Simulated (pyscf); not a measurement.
# Atom transfer: F–N•–F + GeH₂ [singlet] -> F–GeH₂• + :N–F [triplet]

Gas phase, doublet surface, charge 0. Bonds broken: F1–N2. Bonds formed: F1–Ge4. Optimised with ωB97X-D3(BJ)/def2-SVP in PySCF.

Transition state (Å):

```xyz
6

F     -1.0077     0.6568     1.0487
N      0.0680    -0.5254     1.5038
F      0.0796    -1.2494     0.4461
Ge    -1.9844     0.8506    -0.6707
H     -2.4853    -0.6463    -0.6929
H     -0.6984     0.6473    -1.5635
```

One imaginary mode, 1144i cm⁻¹; descent along it reached the two sides named.

| bond | change | reactant side (Å) | saddle | product side |
|---|---|---|---|---|
| F1–N2 | breaks | 1.359 | 1.662 | 2.9 |
| F1–Ge4 | forms | 2.586 | 1.987 | 1.752 |

Electronic energies relative to the separated reactants (kcal/mol):

```json
[
 {"level": "ωB97X-D3(BJ)/def2-TZVP", "barrier": "10.6", "reaction energy": "-33.9", "reverse barrier": "44.5"},
 {"level": "PBE/def2-TZVP", "barrier": "-4.1", "reaction energy": "-27.1", "reverse barrier": "23.1"},
 {"level": "r²SCAN/def2-TZVP", "barrier": "-4.6", "reaction energy": "-37.8", "reverse barrier": "33.2"},
 {"level": "B3LYP-D3(BJ)/def2-TZVP", "barrier": "1.7", "reaction energy": "-32.5", "reverse barrier": "34.2"},
 {"level": "PBE0-D3(BJ)/def2-TZVP", "barrier": "4.1", "reaction energy": "-34.3", "reverse barrier": "38.3"},
 {"level": "M06-2X/def2-TZVP", "barrier": "8.1", "reaction energy": "-41.2", "reverse barrier": "49.2"},
 {"level": "ωB97M-D3(BJ)/def2-TZVP", "barrier": "10.4", "reaction energy": "-32.0", "reverse barrier": "42.5"},
 {"level": "HF/def2-TZVP", "barrier": "15.3", "reaction energy": "-66.2", "reverse barrier": "81.5"}
]
```

With ωB97M-D3(BJ)/def2-TZVP energies and thermal terms (ideal gas, 1 atm, RRHO with modes under 100 cm⁻¹ raised to 100, one conformer, R ln 2 for chiral ones without a mode under 150 cm⁻¹), in kcal/mol:

```json
[
 {"T (K)": "298", "ΔH‡": "11.1", "ΔG‡": "20.8", "ΔH": "-31.3", "ΔG": "-31.8"},
 {"T (K)": "600", "ΔH‡": "11.6", "ΔG‡": "30.4", "ΔH": "-31.1", "ΔG": "-32.3"},
 {"T (K)": "900", "ΔH‡": "12.2", "ΔG‡": "39.7", "ΔH": "-30.8", "ΔG": "-33.0"},
 {"T (K)": "1200", "ΔH‡": "12.8", "ΔG‡": "48.8", "ΔH": "-30.6", "ΔG": "-33.7"}
]
```

At PBE, r²SCAN this geometry lies under the reactants; these are single points on another level's saddle, so they don't show where such a level's own saddle lies, or whether it has one. This is the saddle that the search found; another between the same sides may lie lower. The angle at the transferred F is 129°: a bent transfer. An unrestricted DFT solution here is markedly spin-contaminated. Elements up to Kr have no core potential and no relativistic terms here.
